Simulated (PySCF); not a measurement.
The PySCF input:
```python
from pyscf import gto, scf, dft

mol = gto.M(
    atom='''
C    -0.00613316    1.08295583    0.05853653
C     0.00685792   -1.08220991    0.07093756
C    -1.08294605   -0.00683358   -0.05863980
C     1.08222129    0.00608767   -0.07083428
H    -0.01505399    1.84231484   -0.72076860
H    -0.00362364    1.57729882    1.02791527
H     0.00710304   -1.85049784   -0.69961794
H     0.01523239   -1.56535126    1.04591487
H    -1.84243222   -0.00692746    0.72059245
H    -1.57713057   -0.01535111   -1.02806518
H     1.85038317    0.01511046    0.69979409
H     1.56552182    0.00340356   -1.04576496
''',
    basis='3-21g',
    verbose=4,
)

mf = dft.RKS(mol)
mf.xc = 'blyp'
mf.kernel()
```

**Question.** What does this run give for the dipole moment, number of basis functions, nuclear repulsion energy, Mulliken (on the basis functions themselves) charges in atom order, HOMO energy?

**Answer.** 
dipole moment: 0.00 D
number of basis functions: 52
nuclear repulsion energy: 127.6179 Eh
Mulliken (on the basis functions themselves) charges in atom order: C1 -0.35, C2 -0.35, C3 -0.35, C4 -0.35, H5 0.17, H6 0.18, H7 0.17, H8 0.18, H9 0.17, H10 0.18, H11 0.17, H12 0.18
HOMO energy: -6.87 eV
